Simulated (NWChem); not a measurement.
System: InH2SCl2F; SMILES of its parts S.[F][In]([Cl])[Cl]

Input file for NWChem:

```
start job
memory heap 200 mb stack 900 mb global 1100 mb
geometry units angstroms noautoz
  In     0.117289    -0.229795     0.249617
  F     -0.825293    -0.049298     1.977365
  Cl     0.369937    -2.378844    -0.611001
  Cl     1.585277     1.520614    -0.252056
  S     -2.243167     0.829614    -0.638014
  H     -2.422694     0.786187     0.710691
  H     -1.717732     2.076846    -0.604537
end
basis spherical
  * library def2-svp
end
ecp
  In library def2-ecp
end
dft
  xc mn15
  iterations 150
  mulliken
end
task dft gradient
```

NWChem printed, in part:

```
             Northwest Computational Chemistry Package (NWChem) 7.3.0
             --------------------------------------------------------

 C1  symmetry detected

                             Geometry "geometry" -> ""
                             -------------------------

 Output coordinates in angstroms (scale by  1.889725989 to convert to a.u.)

  No.       Tag          Charge          X              Y              Z
 ---- ---------------- ---------- -------------- -------------- --------------
    1 In                  49.0000     0.13237099    -0.18511530     0.21356774
    2 F                    9.0000    -0.66565810     0.44075730     1.90991270
    3 Cl                  17.0000    -0.42323466    -2.33041715    -0.50189594
    4 Cl                  17.0000     2.13372879     0.87233469    -0.37546766
    5 S                   16.0000    -1.68588030     1.60041559    -0.78032885
    6 H                    1.0000    -1.85816819     1.71500779     0.56514747
    7 H                    1.0000    -0.74140250     2.56957847    -0.81873840

 Effective nuclear repulsion energy (a.u.)     867.9646306508

                                 NWChem DFT Module
                                 -----------------

 Summary of "ao basis" -> "ao basis" (spherical)
 ------------------------------------------------------------------------------
       Tag                 Description            Shells   Functions and Types
 ---------------- ------------------------------  ------  ---------------------
 In                         def2-svp                10       26   4s4p2d
 F                          def2-svp                 6       14   3s2p1d
 Cl                         def2-svp                 8       18   4s3p1d
 S                          def2-svp                 8       18   4s3p1d
 H                          def2-svp                 3        5   2s1p

            General Information
            -------------------
          SCF calculation type: DFT
          Wavefunction type:  closed shell.
          No. of atoms     :     7
          No. of electrons :    82
           Alpha electrons :    41
            Beta electrons :    41
          Charge           :     0
          Spin multiplicity:     1
          Use of symmetry is: off; symmetry adaption is: off
          Maximum number of iterations: 150
          AO basis - number of functions:   104
                     number of shells:    46
          Convergence on energy requested:  1.00D-06
          Convergence on density requested:  1.00D-05
          Convergence on gradient requested:  5.00D-04

              XC Information
              --------------
                         MN15 Method XC Functional
                     Hartree-Fock (Exact) Exchange  0.440
                          MN15 Exchange Functional  1.000
                        MN15 Correlation Potential  1.000

             Grid Information
             ----------------
          Grid used for XC integration:  medium
          Radial quadrature: Mura-Knowles
          Angular quadrature: Lebedev.
          Tag              B.-S. Rad. Rad. Pts. Rad. Cut. Ang. Pts.
          ---              ---------- --------- --------- ---------
          In                  1.55      123          10.0       590
          F                   0.50       49          10.0       434
          Cl                  1.00       88          12.0       590
          S                   1.00       88          10.0       590
          H                   0.35       45          11.0       434
          Grid pruning is: on
          Number of quadrature shells:   526
          Spatial weights used:  Erf1

      Superposition of Atomic Density Guess
      -------------------------------------

 Sum of atomic energies:       -1634.33572813

      Non-variational initial energy
      ------------------------------

 Total energy =   -1605.927692
 1-e energy   =   -3268.027004
 2-e energy   =    1174.306955
 HOMO         =      -0.355214
 LUMO         =      -0.067818

     ---------------------------------------------
      Total Density - Mulliken Population Analysis
     ---------------------------------------------

    Atom       Charge   Shell Charges
 -----------   ------   -------------------------------------------------------
    1 In  21    19.52   2.59 -0.60  0.57  0.19  3.24  2.76  0.49  0.17  9.72  0.40
    2 F    9     9.78   1.99  1.16  0.81  3.58  2.24  0.00
    3 Cl  17    17.52   2.00  1.99  1.23  0.72  5.94  2.17  3.45  0.01
    4 Cl  17    17.54   2.00  1.99  1.23  0.72  5.94  2.18  3.46  0.01
    5 S   16    16.08   2.00  1.99  1.18  0.63  5.94  1.70  2.62  0.03
    6 H    1     0.78   0.57  0.19  0.03
    7 H    1     0.79   0.57  0.19  0.03

[...]

                         DFT ENERGY GRADIENTS

    atom               coordinates                        gradient
                 x          y          z           x          y          z
   1 In      0.250145  -0.349817   0.403585   -0.001197   0.001120   0.000845
   2 F      -1.257911   0.832911   3.609212   -0.000731   0.000397   0.001778
   3 Cl     -0.799798  -4.403850  -0.948446   -0.000823  -0.003885  -0.001202
   4 Cl      4.032163   1.648474  -0.709531    0.003883   0.001444  -0.000967
   5 S      -3.185852   3.024347  -1.474608   -0.003926  -0.003739  -0.005763
   6 H      -3.511429   3.240895   1.067974   -0.000564   0.000763   0.005238
   7 H      -1.401048   4.855799  -1.547191    0.003358   0.003901   0.000070
```

Level: MN15/def2-SVP with def2 effective core potentials on In. Structure relaxed at the PBE0/def2-SVP level. Not confirmed as a minimum by frequencies. def2 effective core potentials on In; no spin-orbit coupling.
